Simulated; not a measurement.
Results of a calculation; reference values are marked as such.
Pt2+, 76 electrons, occupied as [Xe] 4f14 5d7 6d1 (not the ground configuration). Code: a radial shooting solver on a logarithmic mesh with Libxc functionals. Model: Dirac Kohn-Sham, PBE, spin-unpolarised, spherical densities, finite nucleus; open shells are shared between the two j in proportion to 2j + 1; Fermi nuclear charge, rms radius 5.427 fm.

Normalised radial functions P(r) = r R(r) (large component), r in bohr:

r	4f7/2	5p3/2	5d3/2
0.001039	0.0000	0.0015	0.0000
0.00143	0.0000	0.0026	0.0000
0.001954	0.0000	0.0047	0.0001
0.002691	0.0000	0.0084	0.0002
0.003706	0.0000	0.0150	0.0004
0.005104	0.0000	0.0261	0.0008
0.007029	0.0000	0.0447	0.0018
0.009679	0.0001	0.0741	0.0041
0.01322	0.0003	0.1164	0.0087
0.01821	0.0010	0.1742	0.0186
0.02508	0.0032	0.2382	0.0385
0.03454	0.0095	0.2826	0.0752
0.04756	0.0271	0.2593	0.1353
0.06549	0.0718	0.1154	0.2157
0.09019	0.1732	-0.1448	0.2859
0.1232	0.3654	-0.3731	0.2780
0.1697	0.6813	-0.3261	0.1148
0.2337	1.0675	0.1079	-0.1883
0.3218	1.3660	0.5550	-0.4270
0.4432	1.3917	0.4163	-0.3297
0.6103	1.1138	-0.3330	0.1331
0.8338	0.7017	-0.9950	0.6523
1.148	0.3296	-1.0514	0.9128
1.581	0.1099	-0.6311	0.8008
2.178	0.0238	-0.2241	0.4880
2.999	0.0029	-0.0433	0.2017
4.13	0.0002	-0.0039	0.0517
5.642	0.0000	-0.0001	0.0074
7.77	0.0000	0.0000	0.0004
10.7	0.0000	0.0000	0.0000
14.73	0.0000	0.0000	0.0000

4f7/2: eigenvalue -97.292 eV, 0 radial nodes, <r> = 0.519 bohr, 90 % of the charge inside 0.839 bohr. 5p3/2: eigenvalue -80.162 eV, 3 radial nodes at r = 0.0764, 0.219, 0.538 bohr, <r> = 1.12 bohr, 90 % of the charge inside 1.63 bohr. 5d3/2: eigenvalue -33.313 eV, 2 radial nodes at r = 0.194, 0.565 bohr, <r> = 1.47 bohr, 90 % of the charge inside 2.23 bohr.

Run time: the calculation behind this needed 0.19 s on one thread (processor not recorded).
